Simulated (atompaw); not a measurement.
**neptunium: one change to a PAW (atompaw) potential, before and after**

| Quantity | Value |
| --- | --- |
| Element | neptunium |
| Generator | atompaw 4.2.0.5 |
| Type | PAW |
| Functional | PBEsol |
| Relativity | scalar-relativistic |
| Frozen core | [Rn] |
| Valence charge | 7 |
| Reference configuration | 5f4 6d1 7s0 7p0 (charge +2) |
| Partial waves | 7s (bound, empty): rc 3.00 bohr; 7s channel at 0.05 Ry: rc 2.95 bohr; 7p (bound, empty): rc 3.00 bohr; 7p channel at 2.15 Ry: rc 3.00 bohr; 6d (bound): rc 3.00 bohr; 6d channel at 1.15 Ry: rc 3.00 bohr; 5f (bound): rc 1.70 bohr; 5f channel at 0.5 Ry: rc 3.00 bohr |
| Local potential | bessel scheme, radius 2.90 bohr |
| Core correction | smooth core density matched at 1.60 bohr |
| Augmentation charge | sinc compensation charge, radius 2.30 bohr; PAW radius 3.00 bohr; waves and projectors: custom polynom2 7 10 vanderbiltortho |

All-electron outer shells of the reference configuration (PBEsol, scalar-relativistic, ld1.x):

```json
{"shell": "6s", "level (eV)": "-63.34", "outermost node (bohr)": "0.76", "outermost maximum (bohr)": "1.32"}
{"shell": "6p", "level (eV)": "-37.29", "outermost node (bohr)": "0.87", "outermost maximum (bohr)": "1.58"}
{"shell": "5f", "level (eV)": "-17.53", "outermost node (bohr)": "0.43", "outermost maximum (bohr)": "1.02"}
{"shell": "7s", "level (eV)": "-15.08", "outermost node (bohr)": "1.69", "outermost maximum (bohr)": "3.13"}
{"shell": "6d", "level (eV)": "-14.29", "outermost node (bohr)": "1.04", "outermost maximum (bohr)": "2.24"}
{"shell": "7p", "level (eV)": "-10.07", "outermost node (bohr)": "2.10", "outermost maximum (bohr)": "4.02"}
```

Change: reference 5f5 6d0 7s2 7p0.

Cutoffs: the cutoffs (Ry, on a coarse ladder) from which the occupation-weighted sum of valence levels, in a spherical-Bessel basis at the reference potential, stays within 10 and 1 mRy of its value at 400 Ry; they do not see the model core or the augmentation charge, which bear on the density cutoff.

Question: What does the change do?

Answer: Both files keep a bound ghost (p); the range in which the p phases agree widens (upper end -0.2 → at the end of the scan).

| quantity | base | changed |
| --- | --- | --- |
| cutoff, loose | 160 Ry | 200 Ry |
| cutoff, tight | over 300 Ry | over 300 Ry |
| bound ghosts | p | p |
| s: phases at 3.02 bohr within 0.05 rad from the reference energy up to (Ry; the scan ends near 5) | 0.6 | 0.8 |
| p: phases at 3.02 bohr within 0.05 rad from the reference energy up to (Ry; the scan ends near 5) | -0.2 | to the end of the scan |
| d: phases at 3.02 bohr within 0.05 rad from the reference energy up to (Ry; the scan ends near 5) | 2.3 | 3.3 |
| f: phases at 3.02 bohr within 0.05 rad from the reference energy up to (Ry; the scan ends near 5) | 4.3 | to the end of the scan |
| lowest overlap eigenvalue by channel | s 0.42, p 0.59, d 0.84, f 0.64 | s 0.42, p 0.63, d 0.88, f 0.47 |

 A true bound ghost makes a file unfit for plane-wave use even where its test errors are small: the radial tests pick states by their node count and pass the ghost by. The cutoffs see the waves, projectors and local potential, not the compensation charge or the core.

The phases are scanned on a grid, which can step over a narrow ghost, so a range of agreement may be shorter than given.

Of two timed runs behind this, the shorter needed 8.7 s of wall time and the longer 99 s, on one thread (processor not recorded).
